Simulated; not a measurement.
Program: an electronic-structure code.

Input:

```yaml
crystal:
  periodic: [false, false, false]
  atoms:
    - { symbol: C, position_ang: [-0.120378, -1.209313, 1.299213] }
    - { symbol: C, position_ang: [0.348129, -0.543068, 0.017736] }
    - { symbol: "N", position_ang: [1.703444, -0.843445, -0.243636] }
    - { symbol: F, position_ang: [-0.468828, -1.035589, -0.991822] }
    - { symbol: "N", position_ang: [0.143672, 0.870424, -0.012934] }
    - { symbol: Si, position_ang: [-1.127667, 1.714742, -0.841076] }
    - { symbol: H, position_ang: [0.023931, -2.289642, 1.248201] }
    - { symbol: H, position_ang: [-1.179413, -1.006565, 1.448713] }
    - { symbol: H, position_ang: [0.4416, -0.817259, 2.145602] }
    - { symbol: H, position_ang: [1.995792, -0.448828, -1.119066] }
    - { symbol: H, position_ang: [1.881606, -1.830679, -0.245322] }
    - { symbol: H, position_ang: [0.818776, 1.379998, 0.520087] }
    - { symbol: H, position_ang: [-0.983965, 3.129192, -0.421919] }
    - { symbol: H, position_ang: [-1.025327, 1.649578, -2.316603] }
    - { symbol: H, position_ang: [-2.473271, 1.229754, -0.457774] }
basis:
  gaussian: { orbitals: def2-SVP }
hamiltonian:
  xc: hf
neb:
  order_check: false
  images: 8
  f_tol: 0.05
  max_iterations: 8
  initial_path: idpp
  climbing: false
  final_atoms:
    - { symbol: C, position: [-0.12674522, -1.26613816, 1.25514649] }
    - { symbol: C, position: [0.27454196, -0.62760206, -0.06324695] }
    - { symbol: "N", position: [1.55446444, -1.09164366, -0.46810034] }
    - { symbol: F, position: [-0.63368754, -1.0402438, -1.00488753] }
    - { symbol: "N", position: [0.14190407, 0.80519097, -0.06382793] }
    - { symbol: Si, position: [-1.10880275, 1.72848833, -0.84053559] }
    - { symbol: H, position: [-0.03952794, -2.34984548, 1.18910089] }
    - { symbol: H, position: [-1.1574186, -1.00263671, 1.48416906] }
    - { symbol: H, position: [0.51060126, -0.90417884, 2.06354414] }
    - { symbol: H, position: [1.95132925, -0.51703004, -1.18745158] }
    - { symbol: H, position: [2.19860435, -1.18613181, 0.29210489] }
    - { symbol: H, position: [0.80067906, 1.27647474, 0.52275726] }
    - { symbol: H, position: [-0.85542456, 3.12980256, -0.42593982] }
    - { symbol: H, position: [-1.06196071, 1.65533477, -2.31754219] }
    - { symbol: H, position: [-2.47045607, 1.33945917, -0.40589081] }
```

Run as:

```bash
$ dft run input.yaml --threads 2 --pin off --max-ram 3072MiB --backend cpu --events-out ev --progress --plain --runs-dir out
```

Task: What happens when this is run?

Result: The input was rejected before any iteration.

```
Error: 15 input errors — fix all and re-run
  1. invalid value for `neb.final_atoms`: atom 0 takes position alone, and under basis.gaussian position_ang alone
  2. invalid value for `neb.final_atoms`: atom 1 takes position alone, and under basis.gaussian position_ang alone
  3. invalid value for `neb.final_atoms`: atom 2 takes position alone, and under basis.gaussian position_ang alone
  4. invalid value for `neb.final_atoms`: atom 3 takes position alone, and under basis.gaussian position_ang alone
  5. invalid value for `neb.final_atoms`: atom 4 takes position alone, and under basis.gaussian position_ang alone
  6. invalid value for `neb.final_atoms`: atom 5 takes position alone, and under basis.gaussian position_ang alone
  7. invalid value for `neb.final_atoms`: atom 6 takes position alone, and under basis.gaussian position_ang alone
[...]
 13. invalid value for `neb.final_atoms`: atom 12 takes position alone, and under basis.gaussian position_ang alone
 14. invalid value for `neb.final_atoms`: atom 13 takes position alone, and under basis.gaussian position_ang alone
 15. invalid value for `neb.final_atoms`: atom 14 takes position alone, and under basis.gaussian position_ang alone
```

Cost: the run behind this (15 atoms in its input) lasted 0.02 s of wall time on 2 threads of Arm Neoverse V2. The host was shared with other jobs. The program was a development build.
